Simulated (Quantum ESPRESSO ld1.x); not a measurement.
Md15+, configuration [Hg] 5f6 (the NIST ground configuration).

All-electron calculation, Dirac Kohn-Sham, relativistic LDA (MacDonald-Vosko exchange, VWN5 correlation), spin-unpolarised, spherical densities, point nucleus; open shells fill j = l - 1/2 first. Program: ld1.x of Quantum ESPRESSO 7.5.

Energy parts (eV):
| part | energy |
|---|---|
| total | -970784 |
| kinetic | 1262654 |
| electron-nucleus | -2552908 |
| Hartree | 331574 |
| exchange-correlation | -12105 |

Orbitals (lengths in bohr, moments of r in powers of bohr; <r^-3> diverges for s and p1/2):
orbital,occ.,eigenvalue (eV),<r^-3>,<r^4>
1s1/2,2,-145308.607,-,1.185e-07
2s1/2,2,-28407.328,-,0.00001527
2p1/2,2,-27463.446,-,8.493e-06
2p3/2,4,-21401.559,49280,0.00001904
3s1/2,2,-7599.589,-,0.0005418
3p1/2,2,-7175.532,-,0.0004520
3p3/2,4,-5742.142,12750,0.0008113
3d3/2,4,-5106.165,2299,0.0004992
3d5/2,6,-4831.548,1668,0.0005859
4s1/2,2,-2248.778,-,0.01048
4p1/2,2,-2053.398,-,0.01043
4p3/2,4,-1661.131,3552,0.01748
4d3/2,4,-1361.172,614.2,0.01727
4d5/2,6,-1291.562,432.0,0.01976
4f5/2,6,-894.492,113.2,0.01792
4f7/2,8,-874.896,104.5,0.01909
5s1/2,2,-737.501,-,0.1625
5p1/2,2,-655.930,-,0.1848
5p3/2,4,-549.922,962.4,0.3033
5d3/2,4,-430.904,148.0,0.4182
5d5/2,6,-414.399,103.1,0.4749
5f5/2,6,-275.209,19.97,0.9547
5f7/2,0,-271.834,18.38,1.006
6s1/2,2,-312.833,-,2.169

The highest occupied level is 5f5/2 at -275.21 eV. Summed over all electrons, <r^2> = 19.84 bohr^2, which gives a Langevin (diamagnetic) susceptibility term of -15.7 x 10^-6 cm^3/mol.

The run behind this took 0.97 s of wall time on one thread of Intel Xeon at 2.6 GHz. The host was shared with other jobs.
